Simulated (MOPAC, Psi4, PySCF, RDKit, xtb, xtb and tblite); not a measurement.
Two geometries of SMILES CC(C)/C=C\B(O)O (C5H11BO2), singlet, relaxed at GFN2-xTB with one dihedral held; other torsions can differ between them too.

Structure A

```
19

C     -1.7021    -0.3708    -1.3238
C     -0.9011    -0.2771    -0.0228
C     -1.8430    -0.3041     1.1832
C     -0.1121     0.9934    -0.0132
C      1.2143     1.0980     0.0419
B      2.2937    -0.0423     0.1107
O      1.9706    -1.3563     0.1226
O      3.6284     0.2570     0.1618
H     -2.2826    -1.2903    -1.3439
H     -1.0324    -0.3650    -2.1805
H     -2.3866     0.4711    -1.4134
H     -0.2142    -1.1216     0.0376
H     -2.4205    -1.2257     1.1900
H     -1.2743    -0.2450     2.1082
H     -2.5348     0.5358     1.1476
H     -0.7202     1.8923    -0.0582
H      1.6162     2.1092     0.0384
H      2.7400    -1.9264     0.1667
H      3.8498     1.1862     0.1530
```

Structure B

```
19

C     -2.1268    -0.1376    -1.2966
C     -0.9573    -0.2885    -0.3239
C     -1.4798    -0.5321     1.0974
C     -0.0964     0.9445    -0.3432
C      1.2087     1.0155    -0.0877
B      2.2258    -0.0929     0.3763
O      3.5053     0.3151     0.5497
O      1.9512    -1.3947     0.6752
H     -2.7361    -1.0390    -1.3021
H     -1.7619     0.0378    -2.3061
H     -2.7573     0.7004    -1.0066
H     -0.3645    -1.1531    -0.6430
H     -2.0712    -1.4450     1.1361
H     -0.6567    -0.6145     1.8039
H     -2.1099     0.2984     1.4084
H     -0.6382     1.8509    -0.5914
H      1.6577     1.9997    -0.1539
H      4.0909    -0.3789     0.8550
H      1.0413    -1.6719     0.5917
```

Q: Which is lower in energy at the level PBE0-D3(BJ)/def2-SVP // GFN2-xTB (Psi4 1.11), and by how much?

A: A is lower, by 4.68 kJ/mol (dihedral C4–C5–B6–O7: 0° in A, 180° in B).

E(B) − E(A) in kJ/mol at the other levels, on the same two geometries: GFN2-xTB (xtb and tblite) 4.56; PBE0/def2-SVP // GFN2-xTB (Psi4) 5.80; PBE/def2-SVP // GFN2-xTB (Psi4) 4.94; PBE-D3(BJ)/def2-SVP // GFN2-xTB (Psi4) 3.62; UFF // GFN2-xTB (RDKit) 22.23; PM7, restricted, heats of formation // GFN2-xTB (MOPAC) -0.60; PM6, restricted, heats of formation // GFN2-xTB (MOPAC) -0.55; GFN1-xTB // GFN2-xTB (xtb) 6.35; restricted B3LYP/6-31G*, spherical d, density fitting // GFN2-xTB (PySCF) 5.75; restricted Hartree-Fock/3-21G, density fitting // GFN2-xTB (PySCF) 10.86; restricted B3LYP/3-21G, density fitting // GFN2-xTB (PySCF) 7.70; restricted Hartree-Fock/LANL2DZ, density fitting // GFN2-xTB (PySCF) 12.71.
